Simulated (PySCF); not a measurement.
Isomers of C4H13NOSi2. Method: PBE0-D3(BJ)/def2-SVP geometry optimisation, gas phase (PySCF 2.14.0). Energies are electronic, without zero-point or thermal terms, for one conformer each. No frequencies were run at this level. Point groups hold within 0.08 Å.

Question: Order them by energy at this level, lowest first, and give relative energies in kJ/mol.
A. `[CH3:1][O:2][SiH2:3][N:4]([SiH3:5])[CH:6]1[CH2:7][CH2:8]1` with C1–O2–Si3–N4 162°, O2–Si3–N4–Si5 104°, Si3–N4–C6–C7 -133°
B. `[H]/[N:8]=[CH:7]\[SiH2:6][O:5][Si:2]([CH3:1])([CH3:3])[CH3:4]` with Si2–O5–Si6–C7 -121°, O5–Si6–C7–N8 -1°

Answer: B (0.0), A (168.9).

As drawn, the lower has a C=N bond, an N–H bond and an Si–C bond, which the higher lacks; the higher has a three-membered ring, which the lower lacks.

```json
{"SMILES": "[H]/N=C\\[SiH2]O[Si](C)(C)C", "E (Eh)": "-868.34212", "E rel (kJ/mol)": "0.0", "dipole (D)": "2.65", "point group": "C1", "A, B, C (MHz)": "2106, 817.2, 731.2"}
{"SMILES": "CO[SiH2]N([SiH3])C1CC1", "E (Eh)": "-868.27780", "E rel (kJ/mol)": "168.9", "dipole (D)": "1.21", "point group": "C1", "A, B, C (MHz)": "1890, 959.9, 712.8"}
```

Cost: of two timed runs behind this (PBE0-D3(BJ)/def2-SVP geometry optimisation; inputs of 21 atoms), the shorter took 5.8 min of wall time and the longer 11 min, on one thread of Intel Xeon at 2.7 GHz (where recorded). Some hosts were shared with other jobs.
